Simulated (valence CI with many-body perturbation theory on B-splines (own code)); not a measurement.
# Sensitivity of CI+MBPT for At³⁺

Computed by configuration interaction combined with many-body perturbation theory (CI+MBPT): four valence electrons over a frozen Dirac-Fock core [Xe] 4f14 5d10, a basis of 6 s, 6 p, 5 d, 3 f, 1 g functions for each j, with the one-electron correlation potential Σ1, the two-electron term Σ2, the three-electron term Σ3, Breit, model QED; selected CI, second order for the rest, scaled by the run's own slope (own B-spline code, finite nucleus).

No measured levels were compared; by estimate levels hold to about 250 cm⁻¹ or 0.2 % of their energy and the worst to 1 %, as in measured heavy ions of charge 2 to 7; those with d or f electrons hold less well.

The reference run has the lowest level (6s^2 6p1/2^2) J=0 and an ionisation energy of 39.7900 eV. Its largest variational space holds 10000 state functions.

Levels are named by their leading jj configuration (3d3/2^4 stands for four electrons in 3d with j = 3/2), which in mixed levels can hold well under half, so a name can repeat and another be missing. Letters in brackets count levels of one name in rising energy.

Changed runs:
A. scale of Σ2 1 → 1.2
B. logarithmic knot step 0.27 → 0.4
C. orbitals per symmetry with explicit Σ2 and valence Breit (the others get mean screening factors) 5 → 4
D. scale of Σ1 1 → 0 (bad on purpose)

Excitation energies of the reference run in cm⁻¹, and shifts in cm⁻¹:

```tsv
Level	Reference	A	B	C	D
(6s^2 6p1/2 6p3/2) J=1	26708	+100	-14	-1.7	-1942
(6s^2 6p1/2 6p3/2) J=2	31673	+50	-14	+6.3	-2067
(6s^2 6p3/2^2) J=2	62816	+154	-29	+13	-4105
(6s^2 6p3/2^2) J=0	75828	+55	-29	+34	-4352
(6s 6p1/2^2 6p3/2) J=2	113925	+916	-61	+12	-4987
(6s 6p1/2^2 6p3/2) J=1	129081	+419	-59	+23	-5815
(6s 6p1/2 6p3/2^2) J=2 [a]	137732	+728	-64	+22	-7108
(6s^2 6p1/2 6d3/2) J=2	138781	+81	-49	+23	-7972
(6s^2 6p1/2 6d5/2) J=3	144084	+333	-58	+23	-7787
(6s^2 6p1/2 7s) J=0	145574	-443	-30	+31	-8581
(6s^2 6p1/2 7s) J=1	146310	-473	-30	+27	-8586
(6s^2 6p1/2 6d3/2) J=1	153311	-698	-49	+17	-7428
Ionisation energy (eV)	39.7900	-0.0625	-0.0067	+0.0049	-1.3616
```

Cost: 5 timed runs behind this took 68 to 89 s of wall time each (median 88 s), on one thread of Arm Neoverse V1. The hosts were shared with other jobs.
